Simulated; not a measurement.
Fr3.375+, configuration [Xe] 4f14 5d9.625 6s2 6p4 (fractional occupations, a model configuration). Calculated with a radial shooting solver on a logarithmic mesh with Libxc functionals: scalar-relativistic Kohn-Sham, PBE, spin-unpolarised, spherical densities, point nucleus.

Radial electron density D(r) = 4 pi r^2 rho(r):

r (bohr)   D(r) (e/bohr)
0.0008951          14.34
0.001203           21.44
0.001618           31.46
0.002175           45.00
0.002925           62.21
0.003932           82.19
0.005287           102.3
0.007108           117.8
0.009556           123.6
0.01285            118.3
0.01727            109.8
0.02322            114.4
0.03122            140.5
0.04198            166.3
0.05644            158.1
0.07588            133.5
0.102              145.5
0.1372             157.4
0.1844             113.0
0.2479             96.39
0.3307             110.9
0.4446             73.31
0.5977             37.99
0.8036             29.98
1.08               17.82
1.453              8.663
1.953              4.705
2.626              1.661
3.53              0.2523
4.746            0.01237
6.382          0.0001322

D(r) has 4 maxima, at r = 0.00956, 0.0458, 0.128, 0.320 bohr, and minima at 0.0189, 0.0809, 0.229 bohr, inside which lie 1.86, 10.88, 30.16 electrons.

Cost: the run behind this took 0.17 s (wall time) on one thread (processor not recorded).
